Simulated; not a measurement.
Born–Oppenheimer molecular dynamics of CH₄F₂GeO₂ (10 atoms, charge 0, multiplicity 1). It starts at the highest image of a converged band. Of that band: Neighbouring images differ by up to 2.5 eV, so the band resolves the path poorly. A vibrational analysis at the climbing image gives one clearly imaginary mode, 1404i cm⁻¹: a first-order saddle point.

The calculation used RKS B3LYP-D4/def2-SVP.

```
ensemble                      : NVE (velocity Verlet)
time step                     : 0.5 fs
steps asked                   : 200
starting velocities drawn for : 100 K
seed                          : 11548
```

First frame:

```xyz
10
Properties=species:S:1:pos:R:3
O -0.868 0.572 1.884
C -0.576 -0.092 0.724
F -0.678 -1.455 0.909
O 0.735 0.188 0.403
Ge 1.367 0.198 -1.528
F -0.131 -0.263 -2.331
H -1.799 0.418 2.098
H -1.274 0.148 -0.103
H 2.246 -1.080 -1.690
H 1.061 1.315 -0.364
```

(1) How far do the bonds stretch over the last three quarters of this one trajectory? (Pairs bonded in most of those frames.)

Answers

(1) 
```json
{"bond": "O1–C2", "mean (Å)": "1.379", "spread (Å)": "0.026", "shortest": "1.34", "longest": "1.43"}
{"bond": "O1–H7", "mean (Å)": "0.968", "spread (Å)": "0.005", "shortest": "0.96", "longest": "0.98"}
{"bond": "C2–F3", "mean (Å)": "1.382", "spread (Å)": "0.047", "shortest": "1.29", "longest": "1.45"}
{"bond": "C2–O4", "mean (Å)": "1.397", "spread (Å)": "0.025", "shortest": "1.35", "longest": "1.44"}
{"bond": "C2–H8", "mean (Å)": "1.105", "spread (Å)": "0.014", "shortest": "1.08", "longest": "1.13"}
{"bond": "O4–H10", "mean (Å)": "1.013", "spread (Å)": "0.090", "shortest": "0.87", "longest": "1.14"}
{"bond": "Ge5–F6", "mean (Å)": "1.808", "spread (Å)": "0.035", "shortest": "1.74", "longest": "1.85"}
{"bond": "Ge5–H9", "mean (Å)": "1.637", "spread (Å)": "0.034", "shortest": "1.57", "longest": "1.70"}
```

Mean temperature of the second half: 937 K. The conserved energy stayed within 0.9 meV per atom of its start (net change -0.44 meV per atom), so the integration is sound. The system heated up, since it started high on the potential surface and ran downhill. A run of 0.1 ps of so small a system gives no equilibrium averages. The orbitals stay closed-shell, which can raise the energy where a bond breaks towards radicals; this wasn't checked here.

The run took 4.6 min on 2 threads of AMD EPYC 9R45 96-Core Processor (Zen 5), on a shared host, peak memory 0.34 GiB.
